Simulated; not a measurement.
A nudged elastic band was laid between two geometries of C₂H₃BO₂ (8 atoms, charge 0, multiplicity 1).

Level of theory: RKS CAM-B3LYP-D4/def2-SVP.

| Property | Result |
| --- | --- |
| movable images | 5 |
| climbing image | yes |
| spring | 5.0 eV/Å² |
| optimiser | quadratic models (default) |
| start path | through a guess of the saddle point |
| force threshold | 0.03 eV/Å |
| iteration limit | 60 |
| end points | relaxed |

First end point:

```xyz
8
Properties=species:S:1:pos:R:3
O 2.242 -1.298 1.152
C 1.442 -0.517 0.913
B 0.398 0.484 0.591
C -0.493 -0.032 -0.446
O -1.530 0.654 -0.936
H 0.388 1.537 1.168
H -0.360 -1.030 -0.888
H -1.995 0.144 -1.610
```

Last end point:

```xyz
8
Properties=species:S:1:pos:R:3
O 2.432 -1.872 1.211
C 1.612 -1.097 0.889
B -0.192 0.759 0.221
C 0.700 -0.284 0.511
O -1.367 0.272 -0.759
H -0.395 1.921 0.442
H -1.615 0.853 -1.498
H -1.083 -0.609 -1.072
```

(1) Which bonds break or form, and what moves?

(2) Give the energies along the band, and the barrier.

Results:

(1) Bonds broken: C2–B3, C4–O5, C4–H7. Bonds formed: C2–C4, B3–O5, O5–H7.

(2) It did not converge within its limit. The highest image is number 1 of 0 to 6, 98.8 kcal/mol above the first end and 89.9 kcal/mol above the last; the last end lies 9.0 kcal/mol above the first. The band didn't meet its force threshold, so its energies are provisional: the largest band force was still 0.19 eV/Å, and over the last iterations the top moved between 4.28 and 4.30 eV. Neighbouring images lie up to 1.7 Å apart, so the band is torn or far too coarse. The orbitals stay closed-shell, which can raise the energy where a bond breaks towards radicals; this wasn't checked here.

| image | path coordinate (Å) | energy (kcal/mol) | C2–B3 (Å) | C4–O5 (Å) | C4–H7 (Å) |
| --- | --- | --- | --- | --- | --- |
| 0 | 0.00 | 0.0 | 1.48 | 1.34 | 1.10 |
| 1 | 1.69 | 98.8 | 1.55 | 1.66 | 1.25 |
| 2 | 2.86 | 29.1 | 2.31 | 2.69 | 1.98 |
| 3 | 4.04 | 17.8 | 2.63 | 3.17 | 2.51 |
| 4 | 5.22 | 12.4 | 2.66 | 2.57 | 2.38 |
| 5 | 6.39 | 11.8 | 2.67 | 2.57 | 2.78 |
| 6 | 7.56 | 9.0 | 2.67 | 2.49 | 3.27 |

The run took 8.8 min on 2 threads of Intel(R) Xeon(R) Platinum 8488C (Sapphire Rapids), on a shared host, peak memory 0.2 GiB.
